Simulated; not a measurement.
[Cu(dth)(H2O)2]2+ (C₄H₁₄CuO₂S₂²⁺). The state is a doublet with charge 2. Geometry PBE-D4/def2-SVP.

```xyz
23

Cu    0.836    0.128    0.883
S    -1.423   -0.475    0.828
C    -2.257    1.095    1.219
C    -1.725   -0.706   -0.974
C    -0.968    0.280   -1.844
S     0.826    0.386   -1.441
C     1.502   -1.204   -2.015
H    -3.350    0.911    1.189
H    -1.959    1.354    2.252
H    -1.982    1.910    0.522
H    -2.822   -0.635   -1.135
H    -1.441   -1.761   -1.166
H    -1.335    1.322   -1.738
H    -1.047    0.021   -2.921
H     0.922   -2.072   -1.650
H     2.543   -1.250   -1.642
H     1.513   -1.182   -3.124
O     2.867    0.367    0.883
H     3.361    1.105    0.468
H     3.490   -0.076    1.496
O     0.748    0.202    2.921
H     1.304    0.782    3.481
H     0.399   -0.501    3.508
```

Task: Estimate the α-spin orbital energies around the gap (eV) with PBE-D4/def2-SVP, PBE-D4/def2-TZVP, r2SCAN-D4/def2-TZVP, PBE0-D4/def2-TZVP, CAM-B3LYP-D4/def2-TZVP.

Result: 
| orbital | PBE-D4/def2-SVP | PBE-D4/def2-TZVP | r2SCAN-D4/def2-TZVP | PBE0-D4/def2-TZVP | CAM-B3LYP-D4/def2-TZVP |
| --- | --- | --- | --- | --- | --- |
| HOMO−9 | -16.82 | -16.82 | -17.23 | -18.82 | -20.33 |
| HOMO−8 | -16.57 | -16.54 | -16.84 | -18.66 | -20.23 |
| HOMO−7 | -16.16 | -16.28 | -16.74 | -18.49 | -19.91 |
| HOMO−6 | -15.97 | -15.96 | -16.41 | -18.23 | -19.79 |
| HOMO−5 | -15.78 | -15.76 | -16.20 | -18.12 | -19.64 |
| HOMO−4 | -15.66 | -15.65 | -16.13 | -17.94 | -19.34 |
| HOMO−3 | -15.49 | -15.48 | -15.91 | -17.69 | -19.09 |
| HOMO−2 | -15.42 | -15.44 | -15.84 | -17.00 | -18.34 |
| HOMO−1 | -14.97 | -14.94 | -15.19 | -16.24 | -17.60 |
| HOMO | -13.79 | -13.72 | -14.07 | -15.22 | -16.51 |
| LUMO | -8.93 | -9.13 | -8.69 | -8.25 | -7.41 |
| LUMO+1 | -8.52 | -8.90 | -8.65 | -7.96 | -6.94 |
| LUMO+2 | -8.40 | -8.61 | -8.35 | -7.54 | -6.38 |
| LUMO+3 | -7.60 | -7.92 | -7.53 | -6.86 | -5.90 |
| LUMO+4 | -7.32 | -7.59 | -7.25 | -6.42 | -5.30 |
| LUMO+5 | -6.78 | -7.17 | -6.53 | -6.16 | -5.21 |
| β HOMO | -14.74 | -14.70 | -14.91 | -15.92 | -17.19 |
| β LUMO | -13.05 | -12.98 | -12.88 | -11.99 | -11.04 |

Wall time of the runs with 23 atoms in the input: PBE-D4/def2-SVP single point, 7 s; PBE-D4/def2-TZVP single point, 15 s; r2SCAN-D4/def2-TZVP single point, 27 s; CAM-B3LYP-D4/def2-TZVP single point, 52 s; PBE0-D4/def2-TZVP single point, 57 s. They ran on 4 threads of Intel Xeon Platinum 8488C. Launch command: `dft run in.yaml --threads 4 --pin off --events-out ev --progress --plain --max-ram 9574MiB`. Each time covers all that its run computed. The hosts were shared with other jobs. The program was a development build.
